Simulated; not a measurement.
Task: The mean radii <r> (bohr) of the occupied orbitals of an atom or ion are listed with their occupations. All-electron calculation, scalar-relativistic Kohn-Sham, PBE, spin-polarised, spherical densities, point nucleus. Program: a radial shooting solver on a logarithmic mesh with Libxc functionals.

| orbital | occ. | <r> |
|---|---|---|
| 1s up | 1 | 0.01503 |
| 1s down | 1 | 0.01503 |
| 2s up | 1 | 0.06322 |
| 2s down | 1 | 0.06322 |
| 2p up | 3 | 0.05800 |
| 2p down | 3 | 0.05800 |
| 3s up | 1 | 0.1631 |
| 3s down | 1 | 0.1631 |
| 3p up | 3 | 0.1660 |
| 3p down | 3 | 0.1660 |
| 3d up | 5 | 0.1506 |
| 3d down | 5 | 0.1506 |
| 4s up | 1 | 0.3565 |
| 4s down | 1 | 0.3565 |
| 4p up | 3 | 0.3816 |
| 4p down | 3 | 0.3816 |
| 4d up | 5 | 0.3987 |
| 4d down | 5 | 0.3987 |
| 4f up | 7 | 0.4071 |
| 4f down | 7 | 0.4070 |
| 5s up | 1 | 0.7684 |
| 5s down | 1 | 0.7684 |
| 5p up | 3 | 0.8703 |
| 5p down | 3 | 0.8694 |
| 5d up | 5 | 1.073 |
| 5d down | 5 | 1.065 |
| 6s up | 1 | 1.780 |
| 6s down | 1 | 1.766 |
| 6p up | 3 | 2.153 |

Name the element and its charge. Open shells, if any, are filled with parallel spins first.

Result: Z = 86, radon, charge +3: Rn3+ in [Hg] 6p3. The 1s radius gives Z: for a bare nucleus <r> = (2 gamma + 1)/(2Z) with gamma = sqrt(1 - (Z/c)^2), 0.01487 bohr for Z = 86, and screening makes it slightly larger (0.01503 here). The occupations add up to 83, and the charge is Z minus that.

Timing: the calculation behind this took 0.78 s of wall time on one thread (processor not recorded).
